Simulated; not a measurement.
Isolated molecules relaxed with PBE0-D4/def2-TZVP; ΔE leaves out vibrations. CCSD(T)/CBS is the MP2 limit (def2-TZVPP, def2-QZVPP) plus CCSD(T) − MP2 in def2-TZVPP, frozen cores. This one scheme is used for every species. DFT in def2-TZVPP. B3LYP here is the variant with VWN-RPA as its local correlation; programs differ in this. One conformer a species, not always the lowest.

Consider the ligand exchange at a B–C bond: `BC1BOCO1` + `OCCO` → `BOCCO` + `B1COCO1`.

Question: Is it downhill or uphill in electronic energy at CCSD(T)/CBS, and by how much? (An estimate is asked.)

Answer: Computed: Downhill: ΔE = -29.2 kcal/mol.

Question: What do these levels give: r2SCAN-D4, PBE0-D4, ωB97M-V, B2PLYP, PBE, r2SCAN, B3LYP, SCS-MP2/def2-TZVPP, CCSD/def2-TZVPP, CCSD(T)/def2-TZVPP, MP2/def2-QZVPP, HF/CBS(def2)? (Best estimate.)

Answer: the program gave: r2SCAN-D4 -28.2, PBE0-D4 -27.8, ωB97M-V -28.8, B2PLYP -30.4, PBE -27.9, r2SCAN -28.3, B3LYP -30.5, SCS-MP2/def2-TZVPP -30.4, CCSD/def2-TZVPP -29.8, CCSD(T)/def2-TZVPP -29.6, MP2/def2-QZVPP -29.3, HF/CBS(def2) -32.3 kcal/mol.

Largest T1 diagnostic among the species: 0.014.

In def2-TZVPP, CCSD(T) changes the Hartree–Fock value by +2.5 kcal/mol (the triples alone add +0.2 kcal/mol) and MP2 changes it by +2.6 kcal/mol.

Wall-clock times of runs on species here: CCSD(T)/def2-TZVPP single point (4 runs), 11 s to 4.2 min each. They ran on 2 to 4 threads of various AMD EPYC, Arm Neoverse and Intel Xeon processors, plus one NVIDIA H100 GPU for one of the runs. Shared hosts and GPUs; development build.
